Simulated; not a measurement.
`[SiH2]N[SiH2]Cl` radical. The species carries charge 0 and has multiplicity 2.

Cartesian coordinates in Å:
```
Si -1.690 -0.318 0.589
N -0.430 0.178 -0.498
Si 1.251 0.278 -0.180
Cl 1.805 2.069 0.678
H -2.743 -1.046 -0.181
H -1.053 -1.208 1.599
H -0.743 0.649 -1.337
H 1.605 -0.786 0.782
H 1.999 0.184 -1.453
```

(1) List the harmonic frequencies (cm⁻¹, unscaled) at PBE0-D4/def2-TZVP. (Best estimate.)

(2) Is this a minimum?

(3) Give the ideal-gas thermochemistry at 298.15 K and 1 bar (rigid rotor, harmonic oscillator; point group C1, symmetry number 1).

Answers

(1) The calculation gave: 42, 109, 187, 250, 436, 532, 575, 639, 729, 751, 826, 884, 903, 937, 961, 1199, 2163, 2208, 2253, 2273, 3594.

(2) Yes, all 21 modes are real.

(3) Zero-point energy 134.3 kJ/mol; H(298) − E = 154.5 kJ/mol; entropy 354.8 J/(mol·K), of which translation 167.6, rotation 114.5, vibration 67.0, electronic 5.8; G(298) − E = 48.7 kJ/mol. Modes under 100 cm⁻¹ are hindered rotations or soft bends, so the harmonic entropy is rough.

Wall times of runs on this molecule (9 atoms): PBE0-D4/def2-TZVP relaxation, 21 s; PBE0-D4/def2-TZVP vibrational analysis, 84 s. They ran on 4 threads of Intel Xeon 6975P-C. The hosts were shared, so the times are rough. The program was a development build.
